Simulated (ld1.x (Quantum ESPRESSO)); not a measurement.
Scattering properties, ultrasoft potential for ruthenium (Ru)

```
Element                 : ruthenium
Generator               : ld1.x (Quantum ESPRESSO) 7.5
Type                    : ultrasoft
Functional              : LDA (PZ)
Relativity              : scalar-relativistic
Frozen core             : [Kr]
Valence charge          : 8
Reference configuration : 4d8 5s0 5p0
Partial waves           : 5s (bound, empty): rcut 2.70, rcutus 2.90 bohr; 5s channel at 0.8 Ry: rcut 2.70, rcutus 2.90 bohr; 5p (bound, empty): rcut 2.55, rcutus 3.55 bohr; 5p channel at 3.85 Ry: rcut 2.55, rcutus 3.55 bohr; 4d (bound): rcut 1.40, rcutus 1.45 bohr; 4d channel at 0.1 Ry: rcut 1.40, rcutus 1.45 bohr; 4f channel at 0.3 Ry: rcut 3.40, rcutus 3.70 bohr; 4f channel at 2.9 Ry: rcut 3.40, rcutus 3.70 bohr
Local potential         : all-electron potential smoothed inside 2.35 bohr (lloc = -1)
Core correction         : none
Augmentation charge     : built from norm-conserving waves at rcut, not smoothed further
```

The phase is arctan(r·u′/u) with u = r·R(r), unwrapped; energies in Ry, scanned from -2 to 5 Ry. A pole is an energy at which the radial function vanishes at the test radius. The pseudo phase is shifted by a multiple of π to meet the all-electron one at the reference energy, and phase errors are pseudo minus all-electron; the curves can meet again beyond the range given. Levels narrower than the energy grid can be missing from the lists of poles.

```
channel  radius (bohr)  reference energy (Ry)  poles, all-electron     poles, pseudo  unbroken range about the reference energy with phases within 0.05 rad  phase error 1 Ry above the reference energy (rad)
      s           3.99                  -0.27           0.18, 3.44  0.18, 2.32, 3.51                                                              below 2.2                                             -0.000
      p           3.99                  -0.04           0.79, 4.22        0.84, 2.51                                                              below 1.5                                             +0.018
      d           3.99                  -0.25          -0.19, 2.01       -0.19, 2.01                                                        the whole range                                             -0.001
      f           3.99                   0.30           1.92, 4.16        2.02, 2.92                                                              below 0.9                                             +0.058
```

The ghost test of this file was not conclusive. Its overlap operator is not positive definite in a basis up to 400 Ry (lowest eigenvalue p -0.09), so the file is unfit for use: the generalised eigenproblem breaks down once the basis is large enough, and its test numbers describe a broken file.

Phases in the s channel:

```json
{"E (Ry)": "-2.00", "all-electron": "1.373", "pseudo": "1.373"}
{"E (Ry)": "-1.52", "all-electron": "1.333", "pseudo": "1.333"}
{"E (Ry)": "-1.04", "all-electron": "1.247", "pseudo": "1.247"}
{"E (Ry)": "-0.56", "all-electron": "0.851", "pseudo": "0.851"}
{"E (Ry)": "-0.08", "all-electron": "-1.366", "pseudo": "-1.366"}
{"E (Ry)": "0.40", "all-electron": "-1.657", "pseudo": "-1.657"}
{"E (Ry)": "0.88", "all-electron": "-1.823", "pseudo": "-1.823"}
{"E (Ry)": "1.36", "all-electron": "-2.279", "pseudo": "-2.279"}
{"E (Ry)": "1.84", "all-electron": "-4.110", "pseudo": "-4.125"}
{"E (Ry)": "2.32", "all-electron": "-4.522", "pseudo": "-4.736"}
{"E (Ry)": "2.80", "all-electron": "-4.636", "pseudo": "-7.766"}
{"E (Ry)": "3.28", "all-electron": "-4.697", "pseudo": "-7.831"}
{"E (Ry)": "3.76", "all-electron": "-4.742", "pseudo": "-7.876"}
{"E (Ry)": "4.24", "all-electron": "-4.789", "pseudo": "-7.920"}
{"E (Ry)": "4.72", "all-electron": "-4.853", "pseudo": "-7.978"}
```

Timing: the calculation behind this took 2.9 s of wall time on one thread (processor not recorded).
